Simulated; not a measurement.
Problem. The mean radii <r> (bohr) of the occupied orbitals of an atom or ion are listed with their occupations. Calculated with a radial shooting solver on a logarithmic mesh with Libxc functionals: Dirac Kohn-Sham, PBE, spin-unpolarised, spherical densities, point nucleus.

orbital  occ.      <r>
1s1/2       2  0.01271

Name the element and its charge. Open shells, if any, are shared by 2j + 1.

Solution. Z = 96, curium, charge +94: Cm94+ in [He]. The 1s radius gives Z: for a bare nucleus <r> = (2 gamma + 1)/(2Z) with gamma = sqrt(1 - (Z/c)^2), 0.01264 bohr for Z = 96, and screening makes it slightly larger (0.01271 here). The occupations add up to 2, and the charge is Z minus that.

Cost: the run behind this took 0.01 s (wall time) on one thread (processor not recorded).
